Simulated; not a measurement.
## Pulling the pair apart

The pair of Cl⁻ (SMILES [Cl-], atom 1) and C$_{2}$H$_{6}$O (SMILES COC, atoms 2–10), both closed shells, in one local arrangement (a lower one may exist), relaxed at PBE0-D4/def2-TZVPD:

```csv
atom,x (Å),y (Å),z (Å)
Cl1,-0.1141,-0.0392,-3.1191
C2,1.0836,0.4528,0.3325
O3,0.2707,-0.5042,0.9708
C4,-1.0266,-0.5076,0.4224
H5,1.0520,0.3404,-0.7596
H6,2.1028,0.3121,0.7017
H7,0.7570,1.4756,0.5834
H8,-0.9984,-0.5930,-0.6722
H9,-1.5617,-1.3556,0.8580
H10,-1.5653,0.4187,0.6822
```

C$_{2}$H$_{6}$O is shifted rigidly along the line between the mean atom positions of the two fragments (negative: closer). Counterpoise interaction energies in kcal/mol. Basis: def2-TZVPPD; cores frozen in the correlated methods.

| shift (Å) | wB97M-V | PBE0-D4 | r2SCAN-D4 |
| --- | --- | --- | --- |
| -0.27 | -7.11 | -7.94 | -7.33 |
| -0.13 | -7.94 | -8.60 | -8.06 |
| 0.00 | -8.24 | -8.78 | -8.29 |
| 0.13 | -8.18 | -8.65 | -8.20 |
| 0.32 | -7.77 | -8.17 | -7.76 |
| 0.66 | -6.57 | -6.93 | -6.57 |
| 1.33 | -4.43 | -4.75 | -4.43 |
| 2.66 | -2.23 | -2.48 | -2.20 |

(1) What does CCSD(T) give at these shifts? (Judge from chemistry; the value comes from the calculation.)

The T1 diagnostic stays at or below 0.010.

Answers

(1) Computed: -6.38, -7.28, -7.65, -7.67, -7.36, -6.34, -4.37, -2.21 kcal/mol. For zero shift, CCSD(T) at an estimated basis limit (MP2 extrapolated from triple and quadruple zeta, plus CCSD(T) − MP2 in triple zeta) gives -8.34 kcal/mol. These are counterpoise interaction energies, counted from the two frozen fragments.

For scale, one of the runs: CCSD(T)/def2-TZVPPD, 267 basis functions, launched by `dft run in.yaml --threads 4 --pin off --events-out ev --progress --plain --max-ram 9574MiB`. Hardware: 4 CPU threads of an AMD EPYC 7R43, shared host. Wall time 4.2 min; peak host memory 6.8 GiB.
